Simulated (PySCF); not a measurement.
**The 40-electron isoelectronic series, spin-free X2C**

Calculated with PySCF 2.14 from differences of total energies of unrestricted determinants, without spin-orbit coupling. Each ion has its own even-tempered basis scaled to its charge (18s14p8d4f3g for the first); frozen: [Ar] 3d10. Ionisation energies in eV.

```tsv
ion	configuration	UHF	LDA	PBE	PBE0	r2SCAN	MP2 (outer shells)	NIST (with spin-orbit, Breit and QED)
U⁵²⁺	[Kr] 4d4 (5D)	3045.1	3046.2	3046.1	3046.3	3046.1	3045.1	3073 ± 4 (t)
Np⁵³⁺	[Kr] 4d4 (5D)	3150.8	3152.0	3151.8	3152.0	3151.8	3150.9	3181 ± 5 (t)
Pu⁵⁴⁺	[Kr] 4d4 (5D)	3258.3	3259.4	3259.2	3259.5	3259.2	3258.3	3290 ± 5 (t)
Am⁵⁵⁺	[Kr] 4d4 (5D)	3367.3	3368.4	3368.2	3368.5	3368.2	3367.3	3402 ± 5 (t)
Cm⁵⁶⁺	[Kr] 4d4 (5D)	3478.9	3480.1	3479.9	3480.1	3479.9	3478.9	3515 ± 5 (t)
Bk⁵⁷⁺	[Kr] 4d4 (5D)	3591.5	3592.6	3592.4	3592.7	3592.4	3591.5	3630 ± 6 (t)
Cf⁵⁸⁺	[Kr] 4d4 (5D)	3706.8	3707.9	3707.7	3708.0	3707.7	3706.8	3747 ± 6 (t)
Fm⁶⁰⁺	[Kr] 4d4 (5D)	3941.0	3942.1	3941.9	3942.2	3941.9	3941.0	3986 ± 10 (t)
Md⁶¹⁺	[Kr] 4d4 (5D)	4061.7	4062.8	4062.6	4062.8	4062.5	4061.7	4109 ± 12 (t)
```

Task: Interpolate the row of Es⁵⁹⁺.

Result: configuration [Kr] 4d4 (5D); UHF 3823.0; LDA 3824.1; PBE 3823.9; PBE0 3824.2; r2SCAN 3823.9; MP2 (outer shells) 3823.0; NIST (with spin-orbit, Breit and QED) 3866 ± 7 (t).

Each ion has its own basis, so a series isn't perfectly smooth.

NIST values marked (s) are semi-empirical, (t) theoretical. Open shells are high-spin determinants of the terms that Hund's rules give; for the heavier ions, far from LS coupling, these are not the ground levels.

Spin-orbit coupling of the open shells is absent from the calculated values and included in NIST's; it grows fast with Z.
